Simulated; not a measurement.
The numbers below are computed, except where a source is named.
All-electron atom: Lv in [Rn] 5f14 6d10 7s1 7p4 6f1 (a chosen configuration; the ground configuration is not known).

Code: a radial shooting solver on a logarithmic mesh with Libxc functionals. Model: scalar-relativistic Kohn-Sham, PBE, spin-polarised, spherical densities, point nucleus; open shells are filled with parallel spins first (spin-orbit coupling, left out, can overturn this in heavy ions).

Energy parts (hartree):
part                        energy
total                  -51906.0891
kinetic                 73392.6360
electron-nucleus      -142651.7007
Hartree                 18087.6159
exchange-correlation     -734.6402

Orbitals (lengths in bohr, moments of r in powers of bohr):
1s up: occ. 1; eigenvalue (hartree) -7888.389; <r^4> 4.720e-08
1s down: occ. 1; eigenvalue (hartree) -7888.386; <r^4> 4.720e-08
2s up: occ. 1; eigenvalue (hartree) -1638.211; <r^4> 5.591e-06
2s down: occ. 1; eigenvalue (hartree) -1638.210; <r^4> 5.591e-06
2p up: occ. 3; eigenvalue (hartree) -1180.016; <r^4> 7.705e-06
2p down: occ. 3; eigenvalue (hartree) -1180.014; <r^4> 7.705e-06
3s up: occ. 1; eigenvalue (hartree) -442.9473; <r^4> 0.0002029
3s down: occ. 1; eigenvalue (hartree) -442.9461; <r^4> 0.0002029
3p up: occ. 3; eigenvalue (hartree) -321.7310; <r^4> 0.0003329
3p down: occ. 3; eigenvalue (hartree) -321.7299; <r^4> 0.0003329
3d up: occ. 5; eigenvalue (hartree) -256.8906; <r^4> 0.0002728
3d down: occ. 5; eigenvalue (hartree) -256.8895; <r^4> 0.0002728
4s up: occ. 1; eigenvalue (hartree) -129.3641; <r^4> 0.003782
4s down: occ. 1; eigenvalue (hartree) -129.3626; <r^4> 0.003782
4p up: occ. 3; eigenvalue (hartree) -90.37692; <r^4> 0.006670
4p down: occ. 3; eigenvalue (hartree) -90.37525; <r^4> 0.006670
4d up: occ. 5; eigenvalue (hartree) -65.75367; <r^4> 0.008148
4d down: occ. 5; eigenvalue (hartree) -65.75189; <r^4> 0.008148
4f up: occ. 7; eigenvalue (hartree) -43.59714; <r^4> 0.007233
4f down: occ. 7; eigenvalue (hartree) -43.59546; <r^4> 0.007233
5s up: occ. 1; eigenvalue (hartree) -35.30124; <r^4> 0.05320
5s down: occ. 1; eigenvalue (hartree) -35.29866; <r^4> 0.05320
5p up: occ. 3; eigenvalue (hartree) -22.25567; <r^4> 0.1039
5p down: occ. 3; eigenvalue (hartree) -22.25303; <r^4> 0.1039
5d up: occ. 5; eigenvalue (hartree) -13.15751; <r^4> 0.1736
5d down: occ. 5; eigenvalue (hartree) -13.15407; <r^4> 0.1736
5f up: occ. 7; eigenvalue (hartree) -4.92528; <r^4> 0.3607
5f down: occ. 7; eigenvalue (hartree) -4.92091; <r^4> 0.3600
6s up: occ. 1; eigenvalue (hartree) -7.45575; <r^4> 0.8333
6s down: occ. 1; eigenvalue (hartree) -7.44962; <r^4> 0.8321
6p up: occ. 3; eigenvalue (hartree) -3.77233; <r^4> 2.157
6p down: occ. 3; eigenvalue (hartree) -3.76350; <r^4> 2.131
6d up: occ. 5; eigenvalue (hartree) -1.27329; <r^4> 7.709
6d down: occ. 5; eigenvalue (hartree) -1.24651; <r^4> 7.347
6f up: occ. 1; eigenvalue (hartree) -0.01716; <r^4> 110100
7s up: occ. 1; eigenvalue (hartree) -1.10395; <r^4> 23.71
7p up: occ. 3; eigenvalue (hartree) -0.43150; <r^4> 107.9
7p down: occ. 1; eigenvalue (hartree) -0.36880; <r^4> 123.2

The highest occupied level is 6f up at -0.467 eV. Spin moment in Bohr magnetons: 4. The density falls to 0.001 e/bohr^3 at r = 4.58 bohr. Summed over all electrons, <r^2> = 365.4 bohr^2, which gives a Langevin (diamagnetic) susceptibility term of -289 x 10^-6 cm^3/mol.

Empty levels of this run are not shown, since the potential may be unsettled where no density lies.

Timing: the run behind this took 0.82 s on one thread (processor not recorded).
